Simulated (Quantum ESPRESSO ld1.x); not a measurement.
Species: Cf49+. Configuration: [Kr] 4d10 4f3.

Method: scalar-relativistic Kohn-Sham, revPBE, spin-unpolarised, spherical densities, point nucleus; computed with ld1.x of Quantum ESPRESSO 7.5.

Energy parts (eV):
part                      energy
total                  -853116.3
kinetic                1045128.5
electron-nucleus      -2076071.4
Hartree                 189671.0
exchange-correlation    -11844.3

Orbitals (lengths in bohr, moments of r in powers of bohr; <r^-3> diverges for s and p1/2; r(90%) holds 90 % of the orbital's charge):
orbital,occ.,eigenvalue (eV),<r^4>,r(90%),<r^-3>
1s,2,-138136,1.378e-07,0.0231,-
2s,2,-28323.7,0.00001826,0.0813,-
2p,6,-23357.2,0.00001793,0.0809,62550
3s,2,-8961.62,0.0006268,0.196,-
3p,6,-7598.35,0.0007813,0.208,15800
3d,10,-6554.00,0.0006002,0.195,1647
4s,2,-3830.88,0.01020,0.391,-
4p,6,-3354.42,0.01357,0.421,4966
4d,10,-2943.99,0.01466,0.431,503.7
4f,3,-2567.49,0.01130,0.407,124.6
5s,0,-2091.12,0.09517,0.678,-
5p,0,-1888.49,0.1250,0.726,2013

The highest occupied level is 4f at -2567.5 eV. For comparison, the ionisation energy in NIST's Atomic Spectra Database is 2580 eV (theoretical). In exact Kohn-Sham theory the highest level is minus the ionisation energy, but local and semilocal functionals leave it too shallow, through self-interaction and a potential that decays too fast; potentials with the right tail come closer. The density falls to 0.001 e/bohr^3 at r = 0.86 bohr.

Beside tabulated values, note that spin-unpolarised runs miss the spin-polarisation part of the exchange energy of open shells, and scalar-relativistic runs lack spin-orbit coupling.

The run behind this needed 0.86 s (wall time) on one thread of Intel Xeon at 2.6 GHz. The host was shared with other jobs.
